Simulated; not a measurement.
Consider the ligand exchange at the Sb–C bond: `C[O][SbH][CH3]` + `CCO` → `CC[O][SbH][O]C` + CH₄.

Calculated with an electronic-structure code (gas phase, PBE0-D4/def2-TZVP geometries, no zero-point term in ΔE). CCSD(T)/CBS adds triple-zeta CCSD(T) − MP2 to the extrapolated MP2 energy (def2 sets, frozen cores). This one scheme is used for every species. Elements past krypton have def2 core potentials. For Sb outer-core shells are correlated without core-valence functions, which leaves a few kJ/mol of doubt a bond. Each species was taken in one conformer, which may not be the lowest.

| species | CCSD(T)/CBS(def2) energy (Eh) |
| --- | --- |
| `C[O][SbH][CH3]` | -395.49301 |
| `CCO` | -154.88256 |
| `CC[O][SbH][O]C` | -509.93675 |
| CH₄ | -40.46206 |

Problem. Work out ΔE.

Solution. ΔE = (-509.93675) + (-40.46206) − (-395.49301) − (-154.88256) = -0.02324 Eh = -61.0 kJ/mol.

Largest T1 diagnostic among the species: 0.014.

From PBE to PBE0 (25 % exact exchange), in def2-TZVPP and without D4, ΔE moves by +6.1 kJ/mol. The D4 term adds −6.7 kJ/mol with B3LYP and −4.0 kJ/mol with PBE0; it sums over pairs of atoms, weighted by their polarisabilities, and B3LYP, whose exchange is more repulsive, gets the larger term.

B3LYP here is the variant with VWN-RPA as its local correlation; programs differ in this.

Wall-clock times of runs on species here (5 to 15 atoms): PBE0-D4/def2-TZVPP single point (4 runs), 0.25 to 8 s each on 2 to 4 threads, plus one NVIDIA H100 GPU for one of the runs; PBE0-D4/def2-TZVP vibrational analysis (3 runs), 1.7 s to 2.1 min each on 2 to 4 threads. They ran on AMD EPYC 7R13 or Arm Neoverse V2 (where recorded). Some hosts and some GPUs were shared, and the program was a development build.
